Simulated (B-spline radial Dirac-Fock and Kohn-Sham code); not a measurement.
# Two-hole binding energies of Md⁶⁺

System: mendelevium as Md⁶⁺, configuration [Rn] 5f9.

These are calculated numbers from an atomic code on a B-spline grid; the model is Dirac-Fock ΔSCF + Breit + QED. U is the two-hole binding energy less the two single-hole energies, the effective repulsion of the holes after relaxation. Each two-hole energy is an average over J within one jj subconfiguration.

```
          holes  E(a) (eV)  E(b) (eV)  E(ab) (eV)  U (eV)
   1s⁻¹ 2p3/2⁻¹   145621.7    21457.2    167589.5   510.6
   1s⁻¹ 3p1/2⁻¹   145621.7     7112.0    152971.4   237.6
   1s⁻¹ 3d5/2⁻¹   145621.7     4721.9    150498.7   155.1
   2s⁻¹ 2p3/2⁻¹    28498.9    21457.2     50276.9   320.8
   2s⁻¹ 3d3/2⁻¹    28498.9     4994.5     33656.6   163.2
2p1/2⁻¹ 3p3/2⁻¹    27539.3     5665.7     33357.2   152.2
2p3/2⁻¹ 3p1/2⁻¹    21457.2     7112.0     28738.6   169.4
        3p1/2⁻²     7112.0     7112.0     14353.4   129.3
3d3/2⁻¹ 3d5/2⁻¹     4994.5     4721.9      9836.7   120.3
        3d5/2⁻²     4721.9     4721.9      9560.0   116.2
        4d5/2⁻²     1142.0     1142.0      2329.3    45.2
        5p1/2⁻²      489.7      489.7      1009.2    29.7
5d3/2⁻¹ 5d5/2⁻¹      257.5      241.9           ?       ?
        5d5/2⁻²      241.9      241.9       507.8    24.1
```

Question: Give the missing two-hole energy and U.

Answer: E(ab) = 523.9 eV and U = 24.6 eV.

Run: 100 s of CPU time on 1 thread of AMD EPYC 7R43 64-Core Processor (shared host), peak memory 0.61 GiB.
